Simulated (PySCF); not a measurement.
Values are calculated unless marked as measured or tabulated.
Si2GeH7O2

The system: Si2GeH7O2, a small molecule (built as: Ge site whose three back bonds go to OSiH3, OSiH3, H); neutral, doublet. The structure, one conformer, was relaxed in the gas phase by PBE0-D3(BJ)/def2-SVP. No frequency run checks that it is a minimum.

SMILES: [SiH3][O][GeH][O][SiH3]

```xyz
12

Ge   -1.485   -0.820   -0.935
O     0.227   -1.094   -1.324
Si    1.706   -1.179   -0.570
O    -1.593    0.729   -0.074
Si   -0.924    1.467    1.259
H    -2.199   -0.597   -2.302
H     1.951    0.043    0.257
H     2.757   -1.284   -1.621
H     1.777   -2.376    0.324
H     0.171    2.392    0.843
H    -0.363    0.446    2.199
H    -1.987    2.244    1.960
```
(Å; atoms numbered from 1)

EPR values by unrestricted B3LYP, IGLO-III on O Si, def2-TZVP-core on Ge, pcH-1 on H (-core: s and p functions uncontracted, three tight s functions added).

Problem. Predict g and the largest hyperfine couplings. Where does the spin sit?

Solution. g = 1.9938, 1.9990, 2.0024. The spin sits on Ge1 (67 %, bonded to 2 O + 1 H) by Mulliken populations.
```csv
atom,isotope,isotropic (MHz),"dipolar, principal values (MHz)"
Ge1,73Ge,-341.7,"-49.2, 23.7, 25.5"
H6,1H,326.7,"-3.5, -0.4, 3.9"
O2,17O,-27.1,"-35.7, 17.8, 17.9"
O4,17O,-27.0,"-34.7, 17.3, 17.4"
H8,1H,5.7,"-1.1, -0.9, 2.0"
H10,1H,5.4,"-1.1, -0.9, 2.0"
```

Problem. How do the isotropic couplings move with BHandHLYP?

Solution. Ge1 -341.7 to -361.6 MHz, H6 326.7 to 322.0 MHz, O2 -27.1 to -32.5 MHz, O4 -27.0 to -32.1 MHz.

Hyperfine couplings lack scalar relativity, which matters from Cu on.

Run times: of two timed runs behind this (inputs of 12 atoms), the shorter took 2.8 min of wall time and the longer 2.9 min, on one thread of Arm Neoverse V1. The hosts were shared, so the times are rough.
